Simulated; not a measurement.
Intended: HN (SMILES [NH]), triplet, at a GFN2-xTB geometry, HF/aug-cc-pVDZ.

The input:
Input:
```yaml
crystal:
  periodic: [false, false, false]
  atoms:
    - {symbol: N, position_ang: [-0.00000000, -0.00000000, -0.12795737]}
    - {symbol: H, position_ang: [0.00000000, 0.00000000, 0.89570158]}
basis:
  gaussian:
    orbitals: aug-cc-pVDZ
hamiltonian:
  xc: hf
magnetization: {spin_polarized: true, initial_magnetization: 2}
accuracy: tight
```

Output, abridged:

```
Error: YAML parse error: error: line 12 column 1: unknown variant `tight`, expected one of low, medium, high
  --> <input>:12:1
   |
10 |   xc: hf
11 | magnetization: {spin_polarized: true, initial_magnetization: 2}
12 | accuracy: tight
   | ^ unknown variant `tight`, expected one of low, medium, high
```

Question: Why isn't this the intended calculation, and what should change?

Answer: accuracy has a value that isn't offered. The program stops before any SCF cycle: `Error: YAML parse error: error: line 12 column 1: unknown variant 'tight', expected one of low, medium, high`. Mend: low, medium or high.
```diff
 magnetization: {spin_polarized: true, initial_magnetization: 2}
-accuracy: tight
```
The mended run converges to -54.97204 Eh.
